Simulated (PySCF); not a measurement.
Lowest empty level (eV) of eight silicon and germanium compounds: PBE beside B3LYP, computed with PySCF for isolated molecules in the bases named; differences from unrounded values. The eight are the first of their class met in an unordered collection, after screening for sound electronic states; none was chosen by its value. Each molecule has one DFT geometry for both levels.

| molecule | basis | B3LYP | PBE | difference |
|---|---|---|---|---|
| C₄H₉NSi, SMILES CN=C1C[SiH2]C1 | def2-TZVP | -0.42 | -1.22 | -0.80 |
| Ge(H)(Me)2(OH) (C2H8GeO), SMILES [CH3][GeH]([CH3])[OH] | def2-TZVP | 0.34 | [?] | [?] |
| GeH₇NSSi, SMILES [SiH2]([S][GeH3])N | def2-TZVP | -0.46 | -1.07 | -0.62 |
| FH₆NOSi₂, SMILES N[SiH2]O[SiH2]F | def2-TZVP | 0.16 | [?] | [?] |
| CH7ClO2Si2, SMILES C([SiH2]O[SiH2]Cl)O | def2-TZVP | -0.24 | [?] | [?] |
| C3H4O2Si, SMILES C1(=O)CC(=O)[SiH2]1 | def2-TZVP | -2.77 | -3.54 | -0.77 |
| C3H6FNSi, SMILES [SiH3]N1C(=CC1)F | def2-TZVP | 0.13 | -0.51 | -0.64 |
| Si(F)2(Me)(SeH) (CH4F2SeSi), SMILES F[Si](F)(C)[SeH] | def2-TZVP | -0.48 | -1.09 | -0.61 |

Fill in the missing entries. (An estimate is asked for; the answer gives what the named calculation found.)


- Ge(H)(Me)2(OH) (C2H8GeO), SMILES [CH3][GeH]([CH3])[OH], PBE: -0.16
- Ge(H)(Me)2(OH) (C2H8GeO), SMILES [CH3][GeH]([CH3])[OH], difference: -0.50
- FH₆NOSi₂, SMILES N[SiH2]O[SiH2]F, PBE: -0.38
- FH₆NOSi₂, SMILES N[SiH2]O[SiH2]F, difference: -0.55
- CH7ClO2Si2, SMILES C([SiH2]O[SiH2]Cl)O, PBE: -0.93
- CH7ClO2Si2, SMILES C([SiH2]O[SiH2]Cl)O, difference: -0.69

PBE lies below B3LYP in 8 and above it in 0 of the eight; the mean signed difference is -0.65 and the largest -0.80 eV.
